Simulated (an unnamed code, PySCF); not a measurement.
# Gd(NC)3 in two programs

Gd(NC)3 (singlet in the valence; each metal's 4f electrons, 7 of them, lie in its core potential, out of spins and levels), relaxed with PySCF 2.14.0, RKS r2SCAN, Gd lcecp-1-SVP with ECP53, N def2-SVP, C def2-SVP; non-relativistic Hamiltonian with scalar-relativistic core potentials where named; density fitting; no spin-orbit coupling:

```xyz
7

Gd    0.0000    0.0000    0.0000
N     2.2317    0.0000    0.0000
C     3.4228    0.0000    0.0000
N    -1.1158    1.9327    0.0000
C    -1.7114    2.9643    0.0000
N    -1.1159   -1.9327    0.0000
C    -1.7114   -2.9642    0.0000
```

There the HOMO–LUMO gap is 3.69 eV. The 4f levels lie in the core potential and are missing.

The same geometry by the unnamed code (PBE, PAW with the 4f shell of lanthanides and the 5f shell of actinides in the valence, a periodic box with 9 Å of vacuum; gaps over both spins; site moments in spheres, but by Gaussian weights under spin-orbit coupling, so that the two can't be compared; unpaired electrons at the start: 7, along z under spin-orbit coupling; the open shells may stand above their lowest state):

```csv
spin-orbit coupling,U on f (eV),gap (eV),spin moment on Gd1 (μB),orbital moment of its f shell (μB),largest force component (eV/Å)
without,0,1.23,6.74,–,0.19
with,0,1.17,6.58,0.05,0.20
without,5,2.55,6.83,–,0.15
```

(1) What does the run with spin-orbit coupling and with U = 5 eV give?

Semilocal functionals tend to give orbital moments well under those of Hund's rules.

Without U the plane-wave gap ends on 4f levels, which the Gaussian run lacks; U moves filled and empty 4f levels apart, though the lowest empty ones can remain 4f.

The spin-orbit runs use fully relativistic datasets of their own, so changes of a few hundredths of an eV needn't come from the coupling.

No frequency check is given that shows the relaxed geometry to be a minimum. An lcecp potential fixes the number of 4f electrons, so in runs with it no electron can move into or out of that shell.

Results:

(1) gap (eV): 2.55, spin moment on Gd1 (μB): 6.66, orbital moment of its f shell (μB): 0.03, largest force component (eV/Å): 0.16. It took 65 s on 2 threads of AMD EPYC 9R45 96-Core Processor (Zen 5), with other jobs on the host, peak memory 3.3 GiB.
